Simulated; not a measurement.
The plutonium ion Pu87+, 7 electrons, occupied as [He] 2s2 2p3. Calculated with a radial shooting solver on a logarithmic mesh with Libxc functionals: non-relativistic Kohn-Sham, LB94 model potential, spin-polarised, spherical densities, point nucleus; open shells are filled with parallel spins first (spin-orbit coupling, left out, can overturn this in heavy ions); relativity is left out, which matters for an element this heavy.

Unscreened Slater integrals over Kohn-Sham orbitals (cm^-1). They are taken over the spin-up orbitals.

\begin{tabular}{lr}
integral & value \\ \hline
F0(2p,2p) & 3625900 \\
F2(2p,2p) & 1748600 \\
F0(2p,2s) & 3251100 \\
G1(2p,2s) & 1784300 \\
F0(2p,1s) & 4865100 \\
G1(2p,1s) & 989570 \\
F0(2s,2s) & 3023500 \\
F0(2s,1s) & 4222000 \\
G0(2s,1s) & 431820 \\
F0(1s,1s) & 1.2825e+07 \\
\end{tabular}

Derived for the open shells (J is the average intra-shell exchange parameter used in DFT+U). 2p: J = F2/5 = 349700 cm^-1.

Timing: the calculation behind this needed 0.11 s (wall time) on one thread (processor not recorded).
